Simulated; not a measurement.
Results of a calculation; reference values are marked as such.
Q: Species: No+. Configuration: [Rn] 5f14 7s1. Code: a radial shooting solver on a logarithmic mesh with Libxc functionals. Model: scalar-relativistic Kohn-Sham, PBE, spin-polarised, spherical densities, finite nucleus; open shells are filled with parallel spins first (spin-orbit coupling, left out, can overturn this in heavy ions); Fermi nuclear charge, rms radius 5.9 fm (estimated from 0.836 A^(1/3) + 0.57 fm); hard spherical wall at 3.5 bohr. Some entries of the table are withheld. Estimate them.

| orbital | occ. | eigenvalue (eV) | r(max) (bohr) | <r^2> (bohr^2) |
|---|---|---|---|---|
| 1s up | 1 | -149938.2 | 0.006634 | 0.0001927 |
| 1s down | 1 | -149938.2 | 0.006634 | 0.0001927 |
| 2s up | 1 | -29212.81 | 0.04084 | 0.002838 |
| 2s down | 1 | -29212.80 | 0.04084 | 0.002838 |
| 2p up | 3 | -23256.37 | 0.03612 | 0.002706 |
| 2p down | 3 | -23256.36 | 0.03612 | 0.002706 |
| 3s up | 1 | -7607.425 | 0.1166 | 0.01824 |
| 3s down | 1 | -7607.415 | 0.1166 | 0.01824 |
| 3p up | 3 | -5991.495 | 0.1221 | 0.02052 |
| 3p down | 3 | -5991.485 | 0.1221 | 0.02052 |
| 3d up | 5 | -4807.855 | 0.1004 | 0.01727 |
| 3d down | 5 | -4807.844 | 0.1004 | 0.01727 |
| 4s up | 1 | -2046.472 | 0.2585 | 0.08242 |
| 4s down | 1 | -2046.451 | 0.2585 | 0.08242 |
| 4p up | 3 | -1521.018 | 0.2815 | 0.09939 |
| 4p down | 3 | -1520.993 | 0.2815 | 0.09938 |
| 4d up | 5 | -1069.863 | 0.2840 | 0.1073 |
| 4d down | 5 | -1069.836 | 0.2840 | 0.1073 |
| 4f up | 7 | -619.5078 | 0.2421 | 0.1005 |
| 4f down | 7 | -619.4841 | 0.2421 | 0.1005 |
| 5s up | 1 | -472.4121 | 0.5236 | 0.3329 |
| 5s down | 1 | -472.3863 | 0.5237 | 0.3329 |
| 5p up | 3 | -302.9826 | 0.5885 | 0.4334 |
| 5p down | 3 | -302.9557 | 0.5885 | 0.4333 |
| 5d up | 5 | -147.2207 | 0.6546 | 0.5835 |
| 5d down | 5 | -147.1735 | 0.6545 | 0.5833 |
| 6s up | 1 | -65.0708 | 1.099 | 1.646 |
| 6s down | 1 | -64.9143 | 1.099 | 1.639 |
| 6p up | 3 | -27.4545 | 1.360 | 2.628 |
| 6p down | 3 | -27.0797 | 1.357 | 2.598 |
| 5f up | 7 | -6.8527 | 0.7864 | 1.316 |
| 5f down | 7 | -6.7016 | 0.7858 | 1.299 |
| 6d up | 0 | 3.5834 | 1.901 | 4.141 |
| 6d down | 0 | 4.4000 | 1.875 | 4.101 |
| 7s up | 1 | 6.1624 | 2.341 | (1) |
| 7s down | 0 | 7.2649 | 2.340 | (2) |
| 7p up | 0 | 24.6774 | 2.557 | 5.303 |
| 7p down | 0 | 25.6132 | 2.560 | 5.334 |
| 6f up | 0 | 33.0240 | 2.421 | 5.219 |
| 6f down | 0 | 34.0721 | 2.422 | 5.226 |

A: 
(1) 7s up <r^2> (bohr^2): 5.153
(2) 7s down <r^2> (bohr^2): 5.153

Run time: the calculation behind this took 0.25 s on one thread (processor not recorded).
